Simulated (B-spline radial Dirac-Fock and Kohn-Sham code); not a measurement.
ΔSCF core binding energies without Breit or QED terms, calculated with an atomic code on a B-spline grid.

A sound run for atomic bohrium, configuration [Rn] 5f14 6d5 7s2 (predicted ground configuration): The ground state converged in 11 iterations, with total energy -41769.92745 Ha, virial ratio 1.73570 and highest orbital energy -7.86 eV. ΔSCF binding energies: K (1s) 170115.0 eV, L3 (2p3/2) 24553.4 eV, M5 (3d5/2) 5453.1 eV.

A second run, with one unsound setting: The ground state converged in 11 iterations, with total energy -36909.20514 Ha, virial ratio 1.73508 and highest orbital energy -4.34 eV. ΔSCF binding energies: K (1s) 162221.5 eV, L3 (2p3/2) 24055.1 eV, M5 (3d5/2) 6075.0 eV.

```
iter   energy (Ha)        error
   1   -36662.60657619  1.31e+01
   2   -36861.94351509  7.50e+00
   3   -36904.89726670  1.82e+00
   4   -36908.81591819  4.38e-01
   5   -36909.13995618  3.17e-01
   6   -36909.20213508  3.23e-02
   7   -36909.20487511  3.45e-03
   8   -36909.20512002  6.68e-04
   9   -36909.20513489  8.24e-05
  11   -36909.20513515  8.64e-07
```

Q: Which fault fits the second run best?
A. tolerance below the noise
B. mesh too coarse
C. unbound anion
D. functional not served

A: B. The input had h = 1.3: h is too large to resolve the orbitals.
